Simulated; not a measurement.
# A basis-limit estimate, worked out

An elementary step of CH₈FNSi, closed shell (SiNH₄F ([NH2][SiH2][F]) + CH₄ → CH₇NSi ([CH3][SiH2][NH2]) + HF; bonds formed: Si1–C7, F2–H6; bonds broken: Si1–F2, H6–C7). “Start” is the structure reached by relaxing down from the saddle towards the reactants; PBE0-D4/def2-TZVP structures. The saddle:

Si1  (-0.702, 0.012, 0.252)
F2  (0.166, -1.728, -0.180)
H3  (-1.908, -0.563, -0.382)
H4  (-1.007, 1.477, 0.347)
N5  (-0.220, -0.272, 1.849)
H6  (0.543, -0.767, -0.800)
C7  (0.687, 0.473, -1.259)
H8  (0.110, -1.162, 2.178)
H9  (-0.287, 0.439, 2.554)
H10  (1.290, 1.204, -0.724)
H11  (1.367, -0.076, -1.928)
H12  (-0.039, 0.964, -1.907)
(Å)

Computed with an electronic-structure code (basis: def2-TZVPP and def2-QZVPP); correlated methods freeze the cores.

Energies in eV:

| quantity | saddle | start |
| --- | --- | --- |
| Hartree–Fock, triple zeta (X = 3) | -13208.52436 | -13212.46027 |
| Hartree–Fock, quadruple zeta (X = 4) | -13209.04015 | -13212.99596 |
| MP2 correlation, X = 3 | -22.52632 | -21.56843 |
| MP2 correlation, X = 4 | -24.23966 | -23.26313 |
| CCSD(T) correlation, X = 3 | -24.32715 | -23.44274 |

Work out the barrier at the basis limit: extrapolate Hartree–Fock as E(X) = E∞ + A exp(−7.88 √X) and the MP2 correlation as E(X) = E∞ + B X^−2.97 (the exponents that Neese and Valeev fitted for def2-TZVPP and QZVPP), then add CCSD(T) − MP2 in triple zeta.

Each step is linear, so take the differences first (saddle − start): Hartree–Fock 3.93591 (X = 3) and 3.95581 (X = 4); MP2 correlation -0.95789 and -0.97653; CCSD(T) correlation -0.88441.
Two points give E∞ = E(4) + w [E(4) − E(3)], with w = 1/(exp(7.88 (2 − √3)) − 1) = 0.1377 for Hartree–Fock and w = 1/((4/3)^2.97 − 1) = 0.7407 for the correlation.
Hartree–Fock: 3.95581 + 0.1377 × 0.01990 = 3.9586 eV.
MP2 correlation: -0.97653 + 0.7407 × (-0.01864) = -0.9903 eV.
CCSD(T) − MP2: -0.88441 − (-0.95789) = 0.0735 eV.
Sum: 3.9586 + (-0.9903) + 0.0735 = 3.0418 eV, or 70.15 kcal/mol. Plain CCSD(T) in triple zeta gives 3.0515 eV, so the larger basis shifts the result by -0.0097 eV.

The T1 diagnostic stays at or below 0.012.

Labels in which every atom is bracketed show which atoms are joined, not bond orders.

For scale, one of the runs: CCSD(T)/def2-TZVPP, 247 basis functions, launched by `dft run in.yaml --threads 4 --pin off --events-out ev --progress --plain --max-ram 9574MiB`. Hardware: 4 CPU threads of an Arm Neoverse V1, shared host. Wall time 2.6 min; peak host memory 5.2 GiB.
